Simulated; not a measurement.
All-electron atom: Ac61+ in [Ar] 3d10.

Calculated with a radial shooting solver on a logarithmic mesh with Libxc functionals: scalar-relativistic Kohn-Sham, PW91, spin-polarised, spherical densities, finite nucleus; Fermi nuclear charge, rms radius 5.6697 fm.

Energy parts (eV):
| part | energy |
|---|---|
| total | -612042.71 |
| kinetic | 721289.39 |
| electron-nucleus | -1419544.97 |
| Hartree | 94439.31 |
| exchange-correlation | -8226.44 |

Orbitals (lengths in bohr, moments of r in powers of bohr; r(90%) holds 90 % of the orbital's charge):
| orbital | occ. | eigenvalue (eV) | <r^2> | r(90%) | <r^4> |
|---|---|---|---|---|---|
| 1s | 2 | -110792.5 | 0.0002872 | 0.0264 | 2.331e-07 |
| 2s | 2 | -23463.76 | 0.004288 | 0.0937 | 0.00003208 |
| 2p | 6 | -20317.15 | 0.003763 | 0.0906 | 0.00002815 |
| 3s | 2 | -8427.843 | 0.02646 | 0.223 | 0.001042 |
| 3p | 6 | -7535.033 | 0.02762 | 0.230 | 0.001173 |
| 3d | 10 | -6760.712 | 0.02254 | 0.214 | 0.0008595 |
| 4s | 0 | -4234.844 | 0.09950 | 0.420 | 0.01365 |
| 4p | 0 | -3892.987 | 0.1072 | 0.438 | 0.01603 |
| 4d | 0 | -3585.792 | 0.1039 | 0.437 | 0.01558 |
| 4f | 0 | -3340.293 | 0.08366 | 0.399 | 0.01050 |

The highest occupied level is 3d at -6760.7 eV. Summed over all electrons, <r^2> = 0.4757 bohr^2, which gives a Langevin (diamagnetic) susceptibility term of -0.377 x 10^-6 cm^3/mol. The density falls to 0.001 e/bohr^3 at r = 0.53 bohr.

The calculation behind this needed 0.14 s on one thread (processor not recorded).
